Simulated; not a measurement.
Correlation energies from several functionals, in hartree. Species: N4+ [He] 2s1; Cm+ [Rn] 5f7 7s2. Calculated with a radial shooting solver on a logarithmic mesh with Libxc functionals: non-relativistic Kohn-Sham, exchange-only PBE, spin-polarised, spherical densities, point nucleus. Every spin shell is full or empty, so the densities are truly spherical. Functionals are evaluated on that one density, not self-consistently.

functional        N4+      Cm+
PW92         -0.21461  -10.088
PZ           -0.21381  -10.092
Chachiyo     -0.21098  -9.9765
LYP         -0.074518  -5.1874
P86         -0.065680  -6.7446
PW91        -0.069467  -6.4375
AM05         -0.18783  -9.5404
TPSS        -0.055113  -6.0069
B95         -0.077193  -7.5179
Tao-Mo      -0.039723  -5.8933

Time and hardware: of two timed runs behind this, the shorter took 0.12 s of wall time and the longer 0.48 s, on one thread (processor not recorded).
